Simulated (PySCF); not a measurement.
Intended: boron oxyfluoride (BFO), singlet, geometry from GFN2-xTB, MP2/6-31G (PySCF).

The PySCF input:
```python
from pyscf import gto, scf, mp

mol = gto.M(
    atom='''
F    -0,00000000   -0.00000000   -1.18925373
B     0.00000000    0.00000000    0.09250195
O     0.00000000    0.00000000    1.28009672
''',
    basis='6-31g',
    charge=0,
    spin=0,
    verbose=4,
)

mf = scf.RHF(mol)
mf.kernel()

pt = mp.MP2(mf)
pt.kernel()
print('E(MP2) = %.10f' % pt.e_tot)
```

Output, abridged:

```
PySCF version 2.14.0

[INPUT] verbose = 4
[INPUT] num. atoms = 3
[INPUT] num. electrons = 22
[INPUT] charge = 0
[INPUT] spin (= nelec alpha-beta = 2S) = 0
[INPUT] symmetry False subgroup None
[INPUT] Mole.unit = angstrom
[INPUT] Symbol           X                Y                Z      unit          X                Y                Z       unit  Magmom
[INPUT]  1 F      0.000000000000   0.000000000000   0.000000000000 AA    0.000000000000   0.000000000000   0.000000000000 Bohr   0.0
[INPUT]  2 B      0.000000000000   0.000000000000   0.092501950000 AA    0.000000000000   0.000000000000   0.174803351488 Bohr   0.0
[INPUT]  3 O      0.000000000000   0.000000000000   1.280096720000 AA    0.000000000000   0.000000000000   2.419032213754 Bohr   0.0

nuclear repulsion = 305.019598346768
number of shells = 15
number of NR pGTOs = 66
number of NR cGTOs = 27
basis = 6-31g
ecp = {}

******** <class 'pyscf.scf.hf.RHF'> ********
method = RHF
initial guess = minao
damping factor = 0
level_shift factor = 0
DIIS = <class 'pyscf.scf.diis.CDIIS'>
diis_start_cycle = 1
diis_space = 8
diis_damp = 0
SCF conv_tol = 1e-09
SCF conv_tol_grad = None
SCF max_cycles = 50
direct_scf = True
direct_scf_tol = 1e-13
Set gradient conv threshold to 3.16228e-05
Initial guess from minao.
init E= -81.8419935891941
  HOMO = -0.175647619457719  LUMO = 0.120574936226731  gap/eV = 8.06063
cycle= 1 E= -43.297525650498  delta_E= 38.5  |g|= 1.69  |ddm|=  408
  HOMO = -0.309053980250336  LUMO = 0.142278431924752  gap/eV = 12.28138
cycle= 2 E= -43.412168947965  delta_E= -0.115  |g|= 0.255  |ddm|= 20.1
  HOMO = -0.312197452334072  LUMO = 0.122640053733492  gap/eV = 11.83253
cycle= 3 E= -43.4191574988648  delta_E= -0.00699  |g|= 0.141  |ddm|= 2.51
  HOMO = -0.318439710296946  LUMO = 0.123767818232108  gap/eV = 12.03308
cycle= 4 E= -43.4227781977299  delta_E= -0.00362  |g|= 0.0157  |ddm|= 0.312
  HOMO = -0.318152929241162  LUMO = 0.122770702667512  gap/eV = 11.99814
cycle= 5 E= -43.4228414142147  delta_E= -6.32e-05  |g|= 0.00255  |ddm|= 0.126
  HOMO = -0.318059518385136  LUMO = 0.122765731424784  gap/eV = 11.99547
cycle= 6 E= -43.4228443869853  delta_E= -2.97e-06  |g|= 0.000405  |ddm|= 0.0215
  HOMO = -0.318090186613487  LUMO = 0.122772624928453  gap/eV = 11.99649
cycle= 7 E= -43.4228444654431  delta_E= -7.85e-08  |g|= 4.87e-05  |ddm|= 0.00792
  HOMO = -0.318089889951041  LUMO = 0.122778067861952  gap/eV = 11.99663
cycle= 8 E= -43.4228444667523  delta_E= -1.31e-09  |g|= 1.21e-05  |ddm|= 0.000566
  HOMO = -0.318090991277423  LUMO = 0.122777633613214  gap/eV = 11.99665
cycle= 9 E= -43.4228444668507  delta_E= -9.83e-11  |g|= 2.71e-06  |ddm|= 0.000162
  HOMO = -0.318091055104546  LUMO = 0.122777534272213  gap/eV = 11.99665
Extra cycle  E= -43.4228444668266  delta_E= 2.41e-11  |g|= 9.7e-07  |ddm|= 4.67e-05
converged SCF energy = -43.4228444668266

******** <class 'pyscf.mp.mp2.RMP2'> ********
nocc = 11, nmo = 27
E(RMP2) = -43.6453625634733  E_corr = -0.222518096646736
E(SCS-RMP2) = -43.6407196806561  E_corr = -0.217875213829481
E_corr(same-spin) = -0.0567075024768488
E_corr(oppo-spin) = -0.165810594169887
E(MP2) = -43.6453625635
```

Question: Why isn't this the intended calculation, and what should change?

Answer: A coordinate of atom 1 has a decimal comma. The run ends without an error, but with the wrong result: -43.64536 Eh against -199.30582 Eh for the correct input (155.66 Eh). Signs: nuclear repulsion 305.02 Eh in place of 51.83 Eh; MP2 correlation energy -0.2225 Eh in place of -0.3104 Eh. Mend: use a decimal point.
```diff
     atom='''
-F    -0,00000000   -0.00000000   -1.18925373
-B     0.00000000    0.00000000    0.09250195
-O     0.00000000    0.00000000    1.28009672
+F    -0.000000   -0.000000   -1.189254
+B     0.000000    0.000000    0.092502
+O     0.000000    0.000000    1.280097
 ''',
```
